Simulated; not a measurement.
Results of a calculation; reference values are marked as such.
All-electron atom: the calcium ion Ca4+ in [He] 2s2 2p5.75 3s2 3p4.25 (fractional occupations, a model configuration). Level of theory: scalar-relativistic Kohn-Sham, r2SCAN, spin-polarised, spherical densities, finite nucleus; open shells are filled with parallel spins first; meta-GGA in the generalised Kohn-Sham scheme; Fermi nuclear charge, rms radius 3.4776 fm (a radial shooting solver on a logarithmic mesh with Libxc functionals).

Normalised radial functions P(r) = r R(r), r in bohr:

```
   r/bohr * 2s down, o 3s down (the largest magnitude, 1.71, reaches the edge; | marks zero, & curves that meet)
 0.005656                             | o *
 0.008042                             | o   *
  0.01134                             |  o   *
  0.01613                             |   o    *
  0.02293                             |   o       *
  0.03261                             |    o       *
    0.046                             |    o       *
  0.06541                             |   o     *
    0.093                             |o *
   0.1312                      *   o  |
   0.1865          *           o      |
   0.2652  *                 o        |
   0.3771    *                    o   |
    0.532             *               |    o
   0.7564                       *     |              o
    1.076                            *|               o
    1.517                             *          o
    2.157                             *   o
    3.068                             *o
```

2s down: eigenvalue -484.76 eV, 1 radial node at r = 0.104 bohr, <r> = 0.361 bohr, 90 % of the charge inside 0.561 bohr. 3s down: eigenvalue -98.145 eV, 2 radial nodes at r = 0.101, 0.446 bohr, <r> = 1.09 bohr, 90 % of the charge inside 1.62 bohr.

The run behind this took 0.1 s on one thread (processor not recorded).
